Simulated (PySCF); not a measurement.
Ionisation energy of Fr(82+) by level of theory

Fr(82+) [He] 2s2 2p1 (2P) → Fr(83+) [He] 2s2 (1S), as a difference of total energies. All numbers are calculated (PySCF 2.14, scalar relativity by spin-free X2C-1e, in an even-tempered Gaussian basis (18 s from 66 bohr⁻², ratio 2.2; 13 p from 86 bohr⁻², ratio 2.2; 5 d from 320 bohr⁻², ratio 2.4; 5 f from 480 bohr⁻², ratio 2.4; 4 g from 710 bohr⁻², ratio 2.4)). Correlated levels: nothing frozen; virtual orbitals above 40 to 60 times the deepest correlated orbital energy dropped. The calculations carry no spin-orbit coupling.

```
                 method  ionisation energy (eV)
                    UHF                 25401.7
                    LDA                 25388.0
                    PBE                 25404.2
                   PBE0                 25403.8
                 r2SCAN                 25408.8
                   PW91                 25406.6
                   BLYP                 25407.0
    MP2 (all electrons)                 25401.9
SCS-MP2 (all electrons)                 25401.7
```

A first-order spin-orbit estimate (lowest level to lowest level, LS coupling) adds 1860.0 eV.

For this ion Breit and QED terms and the two-electron picture change, all absent here, outweigh the differences among the correlated methods.

First order in ζ underestimates the shift of j = l − 1/2 levels at high Z.

For comparison: 27590 ± 170 eV (theoretical estimate listed by NIST; NIST Atomic Spectra Database, ionization energies).
